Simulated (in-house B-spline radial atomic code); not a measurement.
Rf³⁺. Computed with a B-spline radial atomic code. Model: all-electron spherical atom, spin shells full or empty, radial basis limit, no spin-orbit coupling, Breit or QED, empty-state partial waves extrapolated as (l+1/2)^-4, RPA, G0W0 and static COHSEX of the highest shell as one setting changes (uncorrelated shells keep exact exchange).

Empty levels are discrete states of a finite basis, so the steps are uneven.

Without the two-electron picture change, core correlation of heavy ions comes too large.

Given: element Rf; charge 3; filled core Rn; hamiltonian one-electron scalar X2C; mean-field start r2SCAN; highest l of empty states 9; nuclear rms radius 5.9532 fm; lowest nl shells left uncorrelated 15; highest mean-field shell 7s up; box radius 14.14 bohr.

Shell: 5f 7 7, 7s 1 0 (electrons up and down).

```csv
highest empty level kept (hartree),RPA correlation energy (hartree),G0W0 level (eV),G0W0 minus most complete (meV),COHSEX level (eV),linearised minus solved G0W0 (meV)
5.33,-0.52859,-31.894,148.7,-33.66,211.3
10.67,-0.6898,-31.965,77.7,-33.821,217
18.67,-0.77505,-32,43.2,-33.928,220.1
32,-0.85804,-32.022,20.5,-34,222.2
53.33,-0.89743,-32.034,9.4,-34.038,223.2
96,?,?,?,?,?
160,?,?,?,?,?
320,-0.93563,-32.043,0.2,-34.067,224
640,-0.93611,-32.043,0.1,-34.068,224
1333.3,-0.93639,-32.043,0,-34.068,224
3200,-0.93645,-32.043,0,-34.068,224
10667,-0.93646,-32.043,0,-34.068,224
```

(1) What follows for highest empty level kept = 160?

(2) What follows for highest empty level kept = 96?

Results:

(1) RPA correlation energy -0.93265 hartree; G0W0 level -32.042 eV; G0W0 minus most complete 0.9 meV; COHSEX level -34.065 eV; linearised minus solved G0W0 224 meV.

(2) RPA correlation energy -0.92364 hartree; G0W0 level -32.041 eV; G0W0 minus most complete 2.4 meV; COHSEX level -34.059 eV; linearised minus solved G0W0 223.8 meV.

Timing: 12 timed runs behind this took 1 to 1.3 s of wall time each (median 1.1 s), on one thread of Intel Xeon 6975P-C (Granite Rapids). The hosts were shared, so the times are rough.
